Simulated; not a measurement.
A further run on GaP₂.

```yaml
crystal:
  periodic: [false, false, false]
  atoms:
    - {symbol: Ga, position_ang: [-1.292422, 0.807226, 0.532396]}
    - {symbol: P, position_ang: [1.206461, 0.060489, 0.390700]}
    - {symbol: P, position_ang: [0.085961, -0.867715, -0.923096]}
basis:
  gaussian: {orbitals: def2-SVPD}
magnetization: {spin_polarized: true, initial_magnetization: 1}
hamiltonian: {xc: {name: PBE0}, dispersion: d4}
scf: {omitted_lower_state_checks: [starts]}
```

```sh
$ dft run in.yaml --threads 4 --pin off --events-out ev --progress --plain --max-ram 3916MiB
```

It prints (some lines left out):

```
Functional definition: PBE0
791 factors; integrals over basis functions are off by at most 9.0e-4 eV
mean field evaluation 1: about -70928.2854 eV, gradient 1.1e1 eV
mean field evaluation 2: about -70927.9884 eV, gradient 1.4e1 eV
mean field evaluation 4: about -70928.8867 eV, gradient 4.6e-1 eV
mean field evaluation 8: about -70928.8948 eV, gradient 3.9e-2 eV
mean field evaluation 16: about -70928.8948 eV, gradient 4.0e-5 eV
mean field -70928.89483824 eV, -2606.5888079735 hartree, gradient 4.0e-5 eV, S^2 0.756322; 0 other end points of the search recorded, 0 dependent functions left out
reference -70928.89486549 eV, -2606.5888089749 hartree; 31, 30 occupied and 55, 56 virtual orbitals, 791 factors
Total energy: -70929.00025738 eV, -2606.5926820554 hartree
Checks for a lower state left out: starts
```

Hardware: 4 threads of Arm Neoverse V1 on a shared host. Wall time 1.4 s.
